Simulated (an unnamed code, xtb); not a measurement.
Final energies of Cl2Cu2, multiplicity 1 in kcal/mol relative to the start "planar ring, atoms in the order Cu-Cl-Cu-Cl", each level at its own relaxed geometry (xtb for GFN2-xTB, else the unnamed code in def2-TZVP; the unnamed code runs restricted). A star marks a level that ends at another structure (bonds, symmetry or shape) than PBE0-D3(BJ). An optimiser finds the nearest stationary point, so a lower structure may exist.

The structure taken as zero, at PBE0-D3(BJ)/def2-TZVP:

```xyz
4

Cu     1.2085     0.0000     0.0000
Cl     0.0000     1.9090     0.0000
Cu    -1.2085     0.0000     0.0000
Cl     0.0000    -1.9090     0.0000
```
Charge 0, spin multiplicity 1.

```csv
start,ends at PBE0-D3(BJ) as,GFN2-xTB,PBE0-D3(BJ)
"planar ring, atoms in the order Cu-Cl-Cu-Cl","network as at the start; planar, 4 bonds (2 Cl with 2 neighbours, 2 Cu with 2 neighbours) (D2h)",0.0,0.0
"zigzag chain, atoms in the order Cu-Cl-Cu-Cl","planar, 4 bonds (2 Cl with 2 neighbours, 2 Cu with 2 neighbours) (D2h); against the zero: nearly the same geometry",11.6*,0.0
```

* zigzag chain, atoms in the order Cu-Cl-Cu-Cl, GFN2-xTB: planar, 4 bonds (1 Cl with 1 neighbour, 1 Cl with 2 neighbours, 1 Cu with 2 neighbours, 1 Cu with 3 neighbours) (Cs).

These singlets are restricted; the higher structures may have open shells.
